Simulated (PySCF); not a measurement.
ORD: SMILES C[SiH2][C@@H]1CN[Si@H]1[AsH2], C₃H₁₂AsNSi₂

Cartesian coordinates in Å; atom numbers follow the order of the lines, from 1:
```xyz
19

C     2.388    0.935   -0.447
Si    1.618    0.217    1.131
C    -0.058   -0.574    0.767
C    -0.075   -1.694   -0.280
N    -1.280   -1.290   -0.978
Si   -1.403    0.292   -0.295
As   -3.516    0.702    0.578
H     2.530    0.169   -1.205
H     1.762    1.711   -0.878
H     3.359    1.372   -0.241
H     2.531   -0.797    1.683
H     1.431    1.291    2.119
H    -0.486   -0.942    1.702
H    -0.167   -2.702    0.137
H     0.810   -1.672   -0.926
H    -1.477   -1.682   -1.885
H    -0.834    1.402   -1.100
H    -3.143    2.124    0.880
H    -4.001    1.146   -0.772
```

The calculation used TDDFT wB97X-D/def2-SVPD circular dichroism and optical rotation, one conformer, gas phase (PySCF). Geometry: GFN2-xTB.

The molecule is flexible and this is one conformer; a measurement averages over conformers. The calculation is non-relativistic, which matters for the atoms heavier than Zn.

Stereocentres: C3 S, Si6 S.

What is the specific rotation at 633, 589.3, 546, 436, 405, 365, 355 nm?

[α] in deg dm⁻¹ (g/mL)⁻¹:
```
λ (nm)  origin-invariant length gauge  modified velocity gauge  length gauge (centre of mass)  isotropic polarisability (au)
   633                          -24.7                    -33.7                          -24.8                          131.6
 589.3                          -29.5                    -40.2                          -29.6                          132.2
   546                          -35.9                    -49.0                          -36.1                          133.1
   436                          -69.6                    -94.2                          -70.1                          136.6
   405                          -90.2                   -121.3                          -91.0                          138.2
   365                         -138.4                   -183.0                         -139.7                          141.1
   355                         -157.8                   -207.3                         -159.3                          142.0
```

And for the mirror image at 589.3 nm?

+29.5 deg dm⁻¹ (g/mL)⁻¹ (origin-invariant length gauge): the same size and the opposite sign.

What is the molar rotation [Φ] = [α]·M/100 of the geometry above at 589.3 nm?

With M = 193.23 g/mol, -56.9 deg cm² dmol⁻¹ (origin-invariant length gauge).

The first excitation lies at 5.39 eV (230 nm) with R = -31.1 × 10⁻⁴⁰ esu² cm² (velocity form).

Cost: the PySCF run behind this (19 atoms in its input) needed 3.3 min of wall time on one thread of Intel Xeon Platinum 8375C, with a peak memory of 1.2 GiB. The host was shared with other jobs.
